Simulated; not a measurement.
`O[SiH2][AlH][Cl]` + `C#C[SiH2]O` → `O[SiH2]C#C[SiH2]O` + `[AlH2][Cl]`  (formal exchange of groups at the Si–Al bond)

Isolated molecules relaxed with PBE0-D4/def2-TZVP; ΔE leaves out vibrations. CCSD(T)/CBS adds triple-zeta CCSD(T) − MP2 to the extrapolated MP2 energy (def2 sets, frozen cores). This one scheme is used for every species. DFT in def2-TZVPP. HSE06 is defined as in plane-wave codes. Each species was taken in one conformer, which may not be the lowest.

`O[SiH2][AlH][Cl]`:

Cartesian coordinates in Å:
```
O 0.326 -1.537 -1.048
Si -0.214 0.028 -1.022
Al 0.011 0.885 1.268
Cl 0.653 -0.655 2.571
H 0.511 -1.938 -0.196
H 0.579 0.819 -2.004
H -1.632 0.090 -1.484
H -0.234 2.307 1.914
```

`C#C[SiH2]O`:

Cartesian coordinates in Å:
```
C -1.253 -1.669 0.561
C -0.437 -0.853 0.207
Si 0.783 0.391 -0.345
O 0.428 1.879 0.250
H -1.970 -2.393 0.876
H 0.781 0.373 -1.830
H 2.121 0.049 0.180
H -0.454 2.222 0.101
```

`O[SiH2]C#C[SiH2]O`:

Cartesian coordinates in Å:
```
O 1.038 -1.497 2.729
Si -0.146 -1.824 1.641
C -0.250 -0.519 0.361
C -0.327 0.362 -0.473
Si -0.433 1.666 -1.754
O 1.054 2.065 -2.322
H 1.027 -0.641 3.161
H -1.485 -1.907 2.277
H 0.219 -3.110 1.013
H -1.321 1.145 -2.824
H -0.990 2.901 -1.163
H 1.615 1.359 -2.647
```

`[AlH2][Cl]`:

```xyz
4

Al   -0.091   -0.128    0.033
Cl    1.102    1.543   -0.393
H    -1.654    0.069    0.010
H     0.643   -1.485    0.350
```

```tsv
level	ΔE (kJ/mol)
HSE06-D4	-38.0
SCS-MP2/def2-TZVPP	-59.8
MP2/def2-QZVPP	-58.7
HF/CBS(def2)	-63.0
```

(1) What does CCSD(T)/CBS give? (An estimate is asked.)

Largest T1 diagnostic among the species: 0.012.

Results:

(1) The calculation gave: -48.6 kJ/mol. The listed levels differ from it by 10.6, -11.2, -10.1, -14.4 kJ/mol.

At CCSD(T), def2-SVP lies −3.7 kJ/mol from the extrapolated value and def2-TZVPP −1.5 kJ/mol. From BLYP to BHLYP (50 % exact exchange), in def2-TZVPP and without D4, ΔE moves by −8.3 kJ/mol. Leaving LDA and LC-ωPBE aside and taking each functional with its dispersion term where it has one, the values, not all of them listed here, spread over 23.7 kJ/mol, from B97M-V to PBE-D4.

CCSD(T)/CBS has its own doubt, a few kJ/mol and more with outer-core shells, so smaller differences from it don't rank the levels.

Wall-clock times of runs on species here (4 to 12 atoms): CCSD(T)/def2-SVP single point (4 runs), 0.2 to 11 s each on 2 to 4 threads; PBE-D4/def2-TZVPP single point (4 runs), 0.5 to 3.6 s each on 2 to 4 threads; CCSD(T)/def2-QZVPP single point, 4.3 s on 4 threads; B97M-V/def2-TZVPP single point (4 runs), 1.6 to 12 s each on 2 to 4 threads; PBE0-D4/def2-TZVP relaxation (4 runs), 1.8 s to 1.8 min each on 2 to 4 threads; PBE0-D4/def2-TZVP vibrational analysis (4 runs), 2.9 s to 4.1 min each on 2 to 4 threads. The processor was Arm Neoverse V1 (where recorded). Some hosts were shared, so the times are rough. The program was a development build.
